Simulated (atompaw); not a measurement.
## Scattering properties, PAW (atompaw) potential for Bi (Z = 83)

atompaw 4.2.0.5 input, output lines left out:

```
Bi 83
GGA-PBE scalarrelativistic loggrid 2001 logderivrange -4 5 226
6 6 5 4 0 0
6 1 3
0 0 0
c
c
c
c
c
v
c
c
c
c
v
c
c
v
c
2
2.70 2.60 2.55 2.00
y
-0.5
n
y
0.05
n
y
-0.25
n
custom rrkj vanderbiltortho sinc
3 -0.5 troulliermartins
2.70
2.00
2.70
2.70
1.25
2.70
```

The phase is arctan(r·u′/u) with u = r·R(r), unwrapped; energies in Ry, scanned from -4 to 5 Ry. A pole is an energy at which the radial function vanishes at the test radius. The pseudo phase is shifted by a multiple of π to meet the all-electron one at the reference energy, and phase errors are pseudo minus all-electron; the curves can meet again beyond the range given. Levels narrower than the energy grid can be missing from the lists of poles. Where the grid stepped over a known ghost or core level, its pole and its step of π were put in at the level’s energy.

```
channel  radius (bohr)  reference energy (Ry)  poles, all-electron  poles, pseudo  unbroken range about the reference energy with phases within 0.05 rad  phase error 1 Ry above the reference energy (rad)
      s           2.72                  -1.06                -0.16   -1.28, -0.15                                                            -1.2 to 3.0                                             +0.000
      p           2.72                  -0.34                 1.47     1.46, 3.75                                                              below 2.9                                             -0.000
      d           2.72                  -1.99          -1.91, 4.07    -1.91, 2.03                                                              below 0.6                                             -0.002
```

Note: ghost state, extra bound levels that the all-electron valence spectrum of the same l lacks: s at -17.4 eV. A true bound ghost makes a file unfit for plane-wave use.

Phases in the d channel:

| E (Ry) | all-electron | pseudo |
| --- | --- | --- |
| -4.00 | 1.379 | 1.375 |
| -3.52 | 1.362 | 1.358 |
| -3.04 | 1.338 | 1.334 |
| -2.56 | 1.290 | 1.285 |
| -2.08 | 0.411 | 0.399 |
| -1.60 | -1.751 | -1.753 |
| -1.12 | -1.824 | -1.826 |
| -0.64 | -1.886 | -1.887 |
| -0.16 | -1.972 | -1.972 |
| 0.32 | -2.124 | -2.134 |
| 0.80 | -2.476 | -2.614 |
| 1.28 | -3.353 | -3.973 |
| 1.76 | -4.122 | -4.571 |
| 2.24 | -4.415 | -4.798 |
| 2.72 | -4.549 | -4.988 |
| 3.20 | -4.626 | -5.290 |
| 3.68 | -4.679 | -6.042 |
| 4.16 | -4.720 | -7.001 |
| 4.64 | -4.756 | -7.387 |

Run time: the atompaw run behind this needed 9.2 s (wall time) on one thread (processor not recorded).
